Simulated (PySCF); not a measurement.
Removal energies of Fm⁶⁴⁺ from EOM-IP-GCCSD

Reference: closed-shell Fm⁶⁴⁺, [Kr]; one electron is removed. Calculated with PySCF 2.14, two-component X2C-1e with screened spin-orbit coupling, an even-tempered Gaussian basis (18 s from 5.2 bohr⁻², ratio 2.6; 16 p from 6.7 bohr⁻², ratio 2.6; 11 d from 6.7 bohr⁻², ratio 2.6; 5 f from 6.9 bohr⁻², ratio 2.8); frozen [Ar] 3d10; the 112 highest virtual spinors dropped; of the others 74 kept and the rest restored at second order. No Breit or QED terms. Binding energies in eV.

| level | Koopmans | second order | EOM-CCSD |
| --- | --- | --- | --- |
| 4p1/2 | 5072.6 | 5072.3 | 5072.1 |
| 4p3/2 | 4586.3 | 4587.6 | 4587.7 |

For comparison, the ionisation energy of Fm⁶⁴⁺ is 4586 ± 24 eV (theoretical estimate listed by NIST; NIST Atomic Spectra Database, ionization energies).

Run time: the PySCF run behind this needed 2.1 s of wall time on one thread of Arm Neoverse V2. The host was shared with other jobs, which can slow a run. Work shared with other runs, such as the integrals, isn't counted.
